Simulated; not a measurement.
Values are calculated unless marked as measured or tabulated.
Species: Lr36+. Configuration: [Kr] 4d10 4f14 5s2 5p5 (the NIST ground configuration).

Code: a radial shooting solver on a logarithmic mesh with Libxc functionals. Model: non-relativistic Kohn-Sham, TPSS, spin-polarised, spherical densities, point nucleus; open shells are filled with parallel spins first (spin-orbit coupling, left out, can overturn this in heavy ions); meta-GGA in the generalised Kohn-Sham scheme; relativity is left out, which matters for an element this heavy.

Energy parts (hartree):
| part | energy |
|---|---|
| total | -32953.0329 |
| kinetic | 32948.7989 |
| electron-nucleus | -75190.0606 |
| Hartree | 9763.0024 |
| exchange-correlation | -474.7737 |

Orbitals (lengths in bohr, moments of r in powers of bohr; r(max) is where P^2 peaks):
| orbital | occ. | eigenvalue (hartree) | <r^4> | r(max) |
|---|---|---|---|---|
| 1s up | 1 | -4713.104 | 2.076e-07 | 0.009744 |
| 1s down | 1 | -4713.089 | 2.076e-07 | 0.009744 |
| 2s up | 1 | -871.6221 | 0.00003186 | 0.05254 |
| 2s down | 1 | -871.6165 | 0.00003186 | 0.05254 |
| 2p up | 3 | -847.6631 | 0.00001963 | 0.04061 |
| 2p down | 3 | -847.6517 | 0.00001963 | 0.04061 |
| 3s up | 1 | -258.8229 | 0.0009813 | 0.1408 |
| 3s down | 1 | -258.8153 | 0.0009812 | 0.1408 |
| 3p up | 3 | -246.8815 | 0.0008409 | 0.1316 |
| 3p down | 3 | -246.8710 | 0.0008409 | 0.1316 |
| 3d up | 5 | -224.7041 | 0.0005226 | 0.1021 |
| 3d down | 5 | -224.6934 | 0.0005226 | 0.1021 |
| 4s up | 1 | -98.46473 | 0.01666 | 0.3010 |
| 4s down | 1 | -98.45224 | 0.01664 | 0.3010 |
| 4p up | 3 | -92.70129 | 0.01659 | 0.2965 |
| 4p down | 3 | -92.68645 | 0.01657 | 0.2966 |
| 4d up | 5 | -81.96115 | 0.01588 | 0.2822 |
| 4d down | 5 | -81.94438 | 0.01586 | 0.2822 |
| 4f up | 7 | -67.03321 | 0.01300 | 0.2329 |
| 4f down | 7 | -67.01597 | 0.01298 | 0.2329 |
| 5s up | 1 | -49.46715 | 0.1789 | 0.5735 |
| 5s down | 1 | -49.35878 | 0.1790 | 0.5734 |
| 5p up | 3 | -46.83533 | 0.1912 | 0.5799 |
| 5p down | 2 | -46.72889 | 0.1914 | 0.5799 |
| 5d up | 0 | -42.04746 | 0.2166 | 0.5907 |
| 5d down | 0 | -41.94674 | 0.2170 | 0.5907 |
| 6s up | 0 | -29.91371 | 1.176 | 0.9642 |
| 6s down | 0 | -29.87822 | 1.178 | 0.9645 |

The highest occupied level is 5p down at -1271.6 eV. Virial ratio -V/T = 2.00013. Spin moment in Bohr magnetons: 1. The density falls to 0.001 e/bohr^3 at r = 1.32 bohr. Summed over all electrons, <r^2> = 6.150 bohr^2, which gives a Langevin (diamagnetic) susceptibility term of -4.87 x 10^-6 cm^3/mol. The electron density at the nucleus is 7.922e+05 e/bohr^3. For comparison, the ionisation energy in NIST's Atomic Spectra Database is 1320 eV (theoretical). In exact Kohn-Sham theory the highest level is minus the ionisation energy, but local and semilocal functionals leave it too shallow, through self-interaction and a potential that decays too fast; potentials with the right tail come closer.

Timing: the run behind this took 0.22 s of wall time on one thread (processor not recorded).
